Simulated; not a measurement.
Results at the PBE0-D4/def2-TZVP geometry: HOMO energy (PBE/def2-TZVPP) -5.03 eV; size of the dipole moment (B3LYP/def2-TZVPP) 1.36 D; HOMO energy (PBE0/def2-TZVPP) -6.16 eV.

Each molecule was computed in one conformer, which needn't be the lowest.

(1) Which molecule gave them?
A. `C=C[Se][GeH3]`
B. `OB/[C]([AlH2])=C\Cl`
C. `N=C(O)[CH2][SnH3]`
D. `[CH3][GeH2][CH]=[Se]`

Answers

(1) D. The others give `OB/[C]([AlH2])=C\Cl`: -6.57, 1.15, -7.71; `N=C(O)[CH2][SnH3]`: -6.31, 1.52, -7.64; `C=C[Se][GeH3]`: -5.41, 1.07, -6.46.

B3LYP here is the variant with VWN-RPA as its local correlation; programs differ in this.

Wall-clock times of runs on species here: PBE0-D4/def2-TZVP vibrational analysis (2 runs), 3.2 to 4 min each. They ran on 4 threads of Intel Xeon Platinum 8175M (where recorded). Some shared hosts; development build.
